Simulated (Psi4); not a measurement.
Someone meant to run MP2/STO-3G (Psi4 1.11) on HN (SMILES [NH]), triplet, at a GFN2-xTB geometry.

The Psi4 input:
```
memory 2 GB

molecule mol {
0 3
N    -0.00000000   -0.00000000   -0.12795737
Hh     0.00000000    0.00000000    0.89570158
}

set {
  basis sto-3g
  reference uhf
}

energy('mp2')
print_variables()
```

What the program printed (banner, timings and long lists left out):

```
Traceback (most recent call last):
  File "psi4", line 375, in <module>
  File "<string>", line 15, in <module>
  File "site-packages/psi4/driver/molutil.py", line 285, in geometry
  File "site-packages/qcelemental/molparse/from_string.py", line 277, in from_string
  File "site-packages/qcelemental/molparse/from_arrays.py", line 97, in from_input_arrays
  File "site-packages/qcelemental/molparse/from_arrays.py", line 356, in from_arrays
  File "site-packages/qcelemental/molparse/from_arrays.py", line 678, in validate_and_fill_nuclei
  File "site-packages/qcelemental/molparse/nucleus.py", line 301, in reconcile_nucleus
  File "site-packages/qcelemental/molparse/nucleus.py", line 167, in offer_element_symbol
  File "site-packages/qcelemental/periodic_table.py", line 185, in to_Z
  File "site-packages/qcelemental/periodic_table.py", line 93, in _resolve_atom_to_key
  File "site-packages/qcelemental/periodic_table.py", line 84, in resolve_eliso

qcelemental.exceptions.NotAnElementError: Hh

Printing out the relevant lines from the Psithon --> Python processed input file:
    from psi4.driver.wrapper_database import database, db, DB_RGT, DB_RXN
    from psi4.driver.wrapper_autofrag import auto_fragments
    psi4_io = core.IOManager.shared_object()
    core.set_memory_bytes(2000000000)

--> mol = geometry("""
    0 3
    N    -0.00000000   -0.00000000   -0.12795737
    Hh     0.00000000    0.00000000    0.89570158
    ""","mol")
    core.IO.set_default_namespace("mol")

!--------------------------------!
!                                !
!  Hh                            !
!                                !
!--------------------------------!
```

**Question.** Why isn't this the intended calculation, and what should change?

**Answer.** The element symbol of atom 2 was typed as Hh. The program stops before any SCF cycle: `qcelemental.exceptions.NotAnElementError: Hh`. Mend: type H.
```diff
 0 3
-N    -0.00000000   -0.00000000   -0.12795737
-Hh     0.00000000    0.00000000    0.89570158
+N    -0.000000   -0.000000   -0.127957
+H     0.000000    0.000000    0.895702
 }
```
The mended run converges to -54.27452 Eh.
